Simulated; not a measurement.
Question: Neutral lawrencium is in [Rn] 5f14 6d(3/2: 1, 5/2: 0) 7s2. Method: Dirac Kohn-Sham, BLYP, spin-unpolarised, spherical densities, finite nucleus; Fermi nuclear charge, rms radius of each element as measured or else 0.836 A^(1/3) + 0.57 fm; computed with a radial shooting solver on a logarithmic mesh with Libxc functionals. Sub-shells are occupied by j as written (lower j first in brackets). One electron is removed from 7s1/2, 5f7/2, 5f5/2, 6d3/2 in turn, with full relaxation. Which removal costs least, and what does each cost?

Answer: 6d3/2 4.808 eV; 7s1/2 7.818 eV; 5f7/2 16.056 eV; 5f5/2 18.825 eV. The 6d3/2 electron leaves first.

Time and hardware: 5 timed runs behind this took 0.26 to 0.31 s of wall time each (median 0.28 s), on one thread (processor not recorded).
